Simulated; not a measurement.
Correlation energies of C$_{2}$H$_{2}$F$_{2}$OSi (`OC1=C(F)[SiH]1F`) by basis set

```xyz
8

O    -1.7952   -0.8707   -0.1312
C    -0.5876   -0.3053   -0.1355
C     0.4381   -0.2417   -1.0027
F     0.6731   -0.7125   -2.2146
Si    0.8292    0.6288    0.4937
F     1.8015    0.0641    1.6244
H    -2.2437   -0.6560    0.6916
H     0.8846    2.0933    0.6744
```

Charge 0, multiplicity 1. Geometry: relaxed with PBE0-D4/def2-TZVP. It is one conformer, not always the lowest. Frozen core, restricted reference. CBS rows extrapolate triple and quadruple zeta; past MP2 they add the triple-zeta difference.

| basis | HF (Eh) | MP2 corr. |
| --- | --- | --- |
| def2-SVP | -639.16951 | -0.89175 |
| def2-TZVPP | -639.71870 | -1.14655 |
| def2-QZVPP | -639.74374 | -1.24348 |

Problem. Estimate the CCSD correlation energy and the (T) correction in each basis where they were run (hartree).

Solution. 
```csv
basis,CCSD corr.,(T)
def2-SVP,-0.91639,-0.02582
def2-TZVPP,-1.16048,-0.04588
CBS(def2),-1.32921,as TZ
```

Wall-clock times of runs on this molecule (8 atoms): PBE0-D4/def2-SVP single point, 0.95 s; PBE0-D4/def2-QZVPP single point, 6.5 s; MP2/def2-QZVPP single point, 15 s; PBE0-D4/def2-TZVP vibrational analysis, 1.8 min. They ran on 4 threads of Arm Neoverse V1. The hosts were shared, and the program was a development build.
